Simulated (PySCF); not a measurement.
# Quadrupole couplings in SMILES [CH3][Mo]([CH3])(=[NH])=[NH], C2H8MoN2

Geometry:
```
atom   x (Å)   y (Å)   z (Å)
 Mo1   0.280  -0.012   0.225
  N2   0.167  -0.063   1.944
  H3   0.570  -0.088   2.879
  N4   1.912   0.002  -0.322
  H5   2.920  -0.003  -0.178
  C6  -0.599   1.798  -0.412
  H7  -0.561   1.834  -1.515
  H8  -0.092   2.692  -0.020
  H9  -1.650   1.818  -0.075
 C10  -0.603  -1.777  -0.519
 H11  -1.655  -1.812  -0.187
 H12  -0.100  -2.694  -0.176
 H13  -0.558  -1.748  -1.621
```

Level of theory for the field gradients with picture change: PBE0/pcSseg-1 (x2c-TZVPall-2c with s functions decontracted on Mo), two-component X2C with spin–orbit coupling (screened-nuclear two-electron part), isolated molecule, finite nuclei, structure from PBE0-D3(BJ)/def2-SVP (PySCF integrals, density fitting).

Quadrupole moments (barn): 95Mo -0.022, 14N 0.02044. Density functionals give field gradients at transition metals only roughly, most of all for d10 centres.

Task: Give Vzz, the asymmetry η and eQq/h.

Result: 
| nucleus | atoms | Vzz (au) | η | eQq/h (MHz) |
| --- | --- | --- | --- | --- |
| 95Mo | Mo1 | 1.737 | 0.83 | -8.98 |
| 14N | N2/N4 | -0.149 | 0.98 | -0.72 |

Task: What do the heavy atoms' gradients become without picture change?

Result: 
```tsv
atoms	with picture change	without
Mo1	1.737	1.855
```

Vzz in au. Without picture change the untransformed operator acts on decoupled orbitals, whose amplitude near the nucleus is too large.

Timing: the PySCF run behind this (13 atoms in its input) took 2.1 min of wall time on one thread of Intel Xeon at 2.6 GHz, with a peak memory of 1.4 GiB. The host was shared, so the time is rough.
